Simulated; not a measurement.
The numbers below are computed, except where a source is named.
Species: Sg IX. Configuration: [Hg] 5f12 6p5.75 6d0.25 (fractional occupations, a model configuration). Code: a radial shooting solver on a logarithmic mesh with Libxc functionals. Model: scalar-relativistic Kohn-Sham, PBEsol, spin-polarised, spherical densities, finite nucleus; open shells are filled with parallel spins first (spin-orbit coupling, left out, can overturn this in heavy ions); Fermi nuclear charge, rms radius 5.97 fm (estimated from 0.836 A^(1/3) + 0.57 fm).

Normalised radial functions P(r) = r R(r), r in bohr:

| r | 5f up | 6d down |
|---|---|---|
| 0.0004736 | 0.0000 | 0.0000 |
| 0.000547 | 0.0000 | 0.0000 |
| 0.0006368 | 0.0000 | 0.0000 |
| 0.0007354 | 0.0000 | 0.0000 |
| 0.0008493 | 0.0000 | 0.0000 |
| 0.0009887 | 0.0000 | 0.0000 |
| 0.001142 | 0.0000 | 0.0000 |
| 0.001329 | 0.0000 | 0.0001 |
| 0.001535 | 0.0000 | 0.0001 |
| 0.001773 | 0.0000 | 0.0001 |
| 0.002064 | 0.0000 | 0.0002 |
| 0.002384 | 0.0000 | 0.0002 |
| 0.002753 | 0.0000 | 0.0003 |
| 0.003205 | 0.0000 | 0.0005 |
| 0.003701 | 0.0000 | 0.0007 |
| 0.004274 | 0.0000 | 0.0011 |
| 0.004976 | 0.0000 | 0.0016 |
| 0.005747 | 0.0001 | 0.0023 |
| 0.00669 | 0.0001 | 0.0033 |
| 0.007726 | 0.0002 | 0.0048 |
| 0.008923 | 0.0003 | 0.0068 |
| 0.01039 | 0.0005 | 0.0099 |
| 0.012 | 0.0008 | 0.0140 |
| 0.01385 | 0.0013 | 0.0196 |
| 0.01613 | 0.0021 | 0.0278 |
| 0.01863 | 0.0035 | 0.0382 |
| 0.02151 | 0.0057 | 0.0518 |
| 0.02504 | 0.0094 | 0.0704 |
| 0.02892 | 0.0149 | 0.0923 |
| 0.03367 | 0.0240 | 0.1201 |
| 0.03889 | 0.0371 | 0.1501 |
| 0.04491 | 0.0564 | 0.1819 |
| 0.05228 | 0.0860 | 0.2137 |
| 0.06038 | 0.1253 | 0.2369 |
| 0.06973 | 0.1782 | 0.2467 |
| 0.08118 | 0.2504 | 0.2338 |
| 0.09375 | 0.3341 | 0.1925 |
| 0.1091 | 0.4345 | 0.1140 |
| 0.126 | 0.5324 | 0.0096 |
| 0.1456 | 0.6190 | -0.1121 |
| 0.1695 | 0.6769 | -0.2350 |
| 0.1957 | 0.6771 | -0.3158 |
| 0.226 | 0.6034 | -0.3323 |
| 0.2631 | 0.4316 | -0.2590 |
| 0.3039 | 0.1815 | -0.1056 |
| 0.3509 | -0.1337 | 0.1013 |
| 0.4086 | -0.4956 | 0.3206 |
| 0.4718 | -0.8153 | 0.4647 |
| 0.5493 | -1.0734 | 0.4911 |
| 0.6344 | -1.2066 | 0.3738 |
| 0.7326 | -1.2210 | 0.1347 |
| 0.8529 | -1.1232 | -0.1952 |
| 0.985 | -0.9557 | -0.5128 |
| 1.138 | -0.7525 | -0.7705 |
| 1.324 | -0.5361 | -0.9262 |
| 1.529 | -0.3554 | -0.9423 |
| 1.766 | -0.2134 | -0.8417 |
| 2.056 | -0.1101 | -0.6531 |
| 2.375 | -0.0515 | -0.4501 |
| 2.765 | -0.0195 | -0.2600 |
| 3.193 | -0.0065 | -0.1307 |
| 3.687 | -0.0017 | -0.0546 |
| 4.293 | -0.0003 | -0.0174 |
| 4.957 | -0.0001 | -0.0046 |

5f up: eigenvalue -145.21 eV, 1 radial node at r = 0.331 bohr, <r> = 0.815 bohr, 90 % of the charge inside 1.23 bohr. 6d down (empty): eigenvalue -95.996 eV, 3 radial nodes at r = 0.128, 0.328, 0.782 bohr, <r> = 1.58 bohr, 90 % of the charge inside 2.25 bohr.

The run behind this took 0.44 s of wall time on one thread (processor not recorded).
